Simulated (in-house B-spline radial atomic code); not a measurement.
Successive ionisation energies of radium; each step leads to the configuration of the next row (after the last: [Xe] 4f14 5d9). NIST's values go from ground level to ground level; the uncertainty of those that are theory runs from under 0.1 % in few-electron ions to several per cent in heavy many-electron ones. Computed with a B-spline radial code for spherical atoms: non-relativistic Hartree-Fock, average of the configuration, point nuclei.

This level leaves out relativity, spin-orbit splitting included, which matters for heavy ions.

```json
{"ion": "Ra", "configuration": "[Rn] 7s2", "ionisation energy (eV)": "3.91", "tabulated value (eV)": "5.278424", "tabulated kind": "measured", "computed minus tabulated (eV)": "-1.37", "highest orbital": "7s", "largest mean radius (bohr)": "5.5739"}
{"ion": "Ra+", "configuration": "[Rn] 7s1", "ionisation energy (eV)": "8.54", "tabulated value (eV)": "10.14718", "tabulated kind": "measured", "computed minus tabulated (eV)": "-1.60", "highest orbital": "7s", "largest mean radius (bohr)": "4.9891"}
{"ion": "Ra2+", "configuration": "[Xe] 4f14 5d10 6s2 6p6", "ionisation energy (eV)": "32.43", "tabulated value (eV)": "31", "tabulated kind": "tabulated theory", "computed minus tabulated (eV)": "1.43", "highest orbital": "6p", "largest mean radius (bohr)": "2.1315"}
{"ion": "Ra3+", "configuration": "[Xe] 4f14 5d10 6s2 6p5", "ionisation energy (eV)": "42.68", "tabulated value (eV)": "41", "tabulated kind": "tabulated theory", "computed minus tabulated (eV)": "1.68", "highest orbital": "6p", "largest mean radius (bohr)": "2.0679"}
{"ion": "Ra4+", "configuration": "[Xe] 4f14 5d10 6s2 6p4", "ionisation energy (eV)": "?", "tabulated value (eV)": "?", "tabulated kind": "tabulated theory", "computed minus tabulated (eV)": "?", "highest orbital": "?", "largest mean radius (bohr)": "?"}
{"ion": "Ra5+", "configuration": "[Xe] 4f14 5d10 6s2 6p3", "ionisation energy (eV)": "?", "tabulated value (eV)": "?", "tabulated kind": "tabulated theory", "computed minus tabulated (eV)": "?", "highest orbital": "?", "largest mean radius (bohr)": "?"}
{"ion": "Ra6+", "configuration": "[Xe] 4f14 5d10 6s2 6p2", "ionisation energy (eV)": "?", "tabulated value (eV)": "?", "tabulated kind": "tabulated theory", "computed minus tabulated (eV)": "?", "highest orbital": "?", "largest mean radius (bohr)": "?"}
{"ion": "Ra7+", "configuration": "[Xe] 4f14 5d10 6s2 6p1", "ionisation energy (eV)": "88.15", "tabulated value (eV)": "97", "tabulated kind": "tabulated theory", "computed minus tabulated (eV)": "-8.85", "highest orbital": "6p", "largest mean radius (bohr)": "1.8759"}
{"ion": "Ra8+", "configuration": "[Xe] 4f14 5d10 6s2", "ionisation energy (eV)": "112.39", "tabulated value (eV)": "124", "tabulated kind": "tabulated theory", "computed minus tabulated (eV)": "-11.61", "highest orbital": "6s", "largest mean radius (bohr)": "1.7077"}
{"ion": "Ra9+", "configuration": "[Xe] 4f14 5d10 6s1", "ionisation energy (eV)": "126.56", "tabulated value (eV)": "140", "tabulated kind": "tabulated theory", "computed minus tabulated (eV)": "-13.44", "highest orbital": "6s", "largest mean radius (bohr)": "1.6762"}
{"ion": "Ra10+", "configuration": "[Xe] 4f14 5d10", "ionisation energy (eV)": "210.60", "tabulated value (eV)": "204.9", "tabulated kind": "tabulated theory", "computed minus tabulated (eV)": "5.70", "highest orbital": "5d", "largest mean radius (bohr)": "0.95726"}
```

**Question.** Fill in the row of Ra4+.

**Answer.** ionisation energy (eV): 53.42; tabulated value (eV): 52.9; computed minus tabulated (eV): 0.52; highest orbital: 6p; largest mean radius (bohr): 2.0124.

**Question.** Fill in the row of Ra5+.

**Answer.** ionisation energy (eV): 64.59; tabulated value (eV): 64; computed minus tabulated (eV): 0.59; highest orbital: 6p; largest mean radius (bohr): 1.9627.

**Question.** Fill in the row of Ra6+.

**Answer.** ionisation energy (eV): 76.18; tabulated value (eV): 82; computed minus tabulated (eV): -5.82; highest orbital: 6p; largest mean radius (bohr): 1.9174.

**Question.** Where is the largest jump?

**Answer.** From Ra+ to Ra2+, by a factor of 3.80 (8.5439 to 32.427 eV); the highest orbital goes from 7s to 6p.

Time and hardware: 12 timed runs behind this took 0.08 to 0.14 s of wall time each (median 0.11 s), on one thread (processor not recorded).
